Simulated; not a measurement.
Results of a calculation; reference values are marked as such.
Q: Coulomb parameter of the 6d shell of the bohrium ion Bh+ in the model configuration [Rn] 5f14 6d3 7s2 7p1, as a second difference U = [E(n + 0.5) + E(n - 0.5) - 2 E(n)] / (0.5)^2 with all orbitals relaxed. "Bare": the charge of the atom changes with n. "Screened": the 7p shell takes up the change at fixed total charge, which measures U(6d,6d) + U(7p,7p) - 2 U(6d,7p). Code: a radial shooting solver on a logarithmic mesh with Libxc functionals. Model: Dirac Kohn-Sham, PBE, spin-unpolarised, spherical densities, finite nucleus; open shells are shared between the two j in proportion to 2j + 1; Fermi nuclear charge, rms radius 5.97 fm (estimated from 0.836 A^(1/3) + 0.57 fm). Estimate both.

A: U(bare) = 9.398 eV, U(screened by 7p) = 1.422 eV, against the Slater integral F0(6d,6d) = 12.101 eV with frozen orbitals.

Time and hardware: 5 timed runs behind this took 0.21 s of wall time each, on one thread (processor not recorded).
